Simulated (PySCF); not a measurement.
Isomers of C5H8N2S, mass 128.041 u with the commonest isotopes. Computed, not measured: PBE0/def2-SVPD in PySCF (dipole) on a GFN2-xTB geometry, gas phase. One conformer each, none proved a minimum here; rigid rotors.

Question: Order these by rotational constant C, largest first.
A. `[CH3:1][CH2:2][c:3]1[n:4][s:5][n:6][c:7]1[CH3:8]` with C1–C2–C3–N4 90°
B. `[CH3:1][CH:2]([CH3:3])[c:4]1[n:5][cH:6][n:7][s:8]1` with C1–C2–C4–N5 -56°
C. `[CH3:1][CH2:2][CH2:3][c:4]1[n:5][cH:6][n:7][s:8]1` with C1–C2–C3–C4 65°, C2–C3–C4–N5 -134°
D. `[CH3:1][CH2:2][CH2:3][c:4]1[cH:5][n:6][s:7][n:8]1` with C1–C2–C3–C4 -66°, C2–C3–C4–C5 -75°

Answer: B (1147 MHz), C (1124 MHz), A (1057 MHz), D (1013 MHz).

Question: Order these by dipole moment, smallest first.
A. `[CH3:1][CH2:2][c:3]1[n:4][s:5][n:6][c:7]1[CH3:8]` with C1–C2–C3–N4 90°
B. `[CH3:1][CH2:2][CH2:3][c:4]1[cH:5][n:6][s:7][n:8]1` with C1–C2–C3–C4 -66°, C2–C3–C4–C5 -75°
C. `[CH3:1][CH:2]([CH3:3])[c:4]1[n:5][cH:6][n:7][s:8]1` with C1–C2–C4–N5 -56°
D. `[CH3:1][CH:2]([CH3:3])[c:4]1[n:5][n:6][cH:7][s:8]1` with C1–C2–C4–N5 -61°

Answer: B (2.16 D), C (2.29 D), A (2.52 D), D (3.03 D).

Question: Order these by rotational constant A, largest first.
A. `[CH3:1][CH:2]([CH3:3])[c:4]1[n:5][cH:6][n:7][s:8]1` with C1–C2–C4–N5 -56°
B. `[CH3:1][CH2:2][CH2:3][c:4]1[cH:5][n:6][s:7][n:8]1` with C1–C2–C3–C4 -66°, C2–C3–C4–C5 -75°
C. `[CH3:1][CH2:2][c:3]1[n:4][s:5][n:6][c:7]1[CH3:8]` with C1–C2–C3–N4 90°
D. `[CH3:1][CH:2]([CH3:3])[c:4]1[n:5][n:6][cH:7][s:8]1` with C1–C2–C4–N5 -61°

Answer: B (3909 MHz), A (3452 MHz), D (3330 MHz), C (2761 MHz).

```
      SMILES  point group  Ia (u·Å²)  Ib (u·Å²)  Ic (u·Å²)      κ  μa (D)  μb (D)  μc (D)
CC(C)c1ncns1      near Cs     146.40     401.05     440.61  -0.90    2.16    0.77    0.07
  CCCc1cnsn1           C1     129.28     456.04     498.93  -0.93    1.95    0.92    0.16
  CCc1nsnc1C           C1     183.05     337.86     478.05  -0.49    2.30    1.00    0.22
  CCCc1ncns1           C1     145.45     403.08     449.58  -0.89    2.33    0.07    0.69
CC(C)c1nncs1           Cs     151.75     397.27     441.07  -0.88    0.64    2.97    0.02
```

Run times: 5 timed runs behind this (TDDFT PBE0/def2-SVPD; inputs of 16 atoms) needed 41 to 76 s of wall time each (median 49 s), on one thread of Arm Neoverse V1 or Intel Xeon Platinum 8259CL (where recorded). Some hosts were shared, so the times are rough.
